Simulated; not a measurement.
`[NH2][Zn][AlH][F]` + `C[BH][GeH3]` → `C[B]([GeH3])[AlH][F]` + `[NH2][ZnH]` at 400 K and 1 bar (formal exchange of groups at the Al–Zn bond).

Computed with an electronic-structure code on PBE0-D4/def2-TZVP structures; ΔE is electronic, products minus reactants. CCSD(T)/CBS adds triple-zeta CCSD(T) − MP2 to the extrapolated MP2 energy (def2 sets, frozen cores). For Ge outer-core shells are correlated without core-valence functions, which leaves a few kJ/mol of doubt a bond. Scalar relativity is left out up to krypton. One conformer a species, not always the lowest.

```
               species  CCSD(T)/CBS energy (Eh)  H − E (kJ/mol)  S (J/(mol·K))
   `[NH2][Zn][AlH][F]`              -2176.77907           121.7          394.4
         `C[BH][GeH3]`              -2143.14307           215.7          357.8
`C[B]([GeH3])[AlH][F]`              -2485.01821           232.2          459.0
          `[NH2][ZnH]`              -1834.88092            99.5          279.2
```

H − E and S are ideal-gas, rigid-rotor, harmonic terms from PBE0-D4/def2-TZVP, for one conformer and one mirror image of each species. 1 Eh = 2625.50 kJ/mol, R = 8.31446 J/(mol·K).

Q: By hand: ΔE, ΔH, ΔS and ΔG.

A: ΔE = (-2485.01821) + (-1834.88092) − (-2176.77907) − (-2143.14307) = 0.02301 Eh = 60.4 kJ/mol. Δ(H − E) = 232.2 + 99.5 − 121.7 − 215.7 = -5.7, so ΔH = 54.7 kJ/mol. ΔS = 459.0 + 279.2 − 394.4 − 357.8 = -14.0 J/(mol·K). ΔG = 54.7 − 400 × (-14.0)/1000 = 60.3 kJ/mol.

Q: By hand: the equilibrium constant, and the temperature at which ΔG would vanish if ΔH and ΔS stayed fixed.

A: log₁₀ K = −ΔG/(RT ln 10) = -7.9. ΔH and −TΔS have one sign here, so there is no such temperature.

The number of gas molecules stays the same, so ΔS is small and ΔH decides. A doubt of 5 kJ/mol in ΔE shifts log₁₀ K by 0.7 here. Other conformers and mirror images would add mixing entropy, several J/(mol·K) or more a flexible species. Modes under 60 cm⁻¹, often nearly free rotors, make the harmonic entropy too high. These are equilibria of isolated gas molecules and say nothing of rates. Largest T1 diagnostic: 0.016 (customary marks: 0.02 for closed shells, 0.045 for open ones).

Wall-clock times of runs on species here (5 to 12 atoms): PBE0-D4/def2-TZVP relaxation (4 runs), 9 s to 1.7 min each; PBE0-D4/def2-TZVP vibrational analysis (4 runs), 24 s to 4.2 min each. They ran on 2 to 4 threads of Arm Neoverse V1 (where recorded). Some hosts were shared, so the times are rough. The program was a development build.
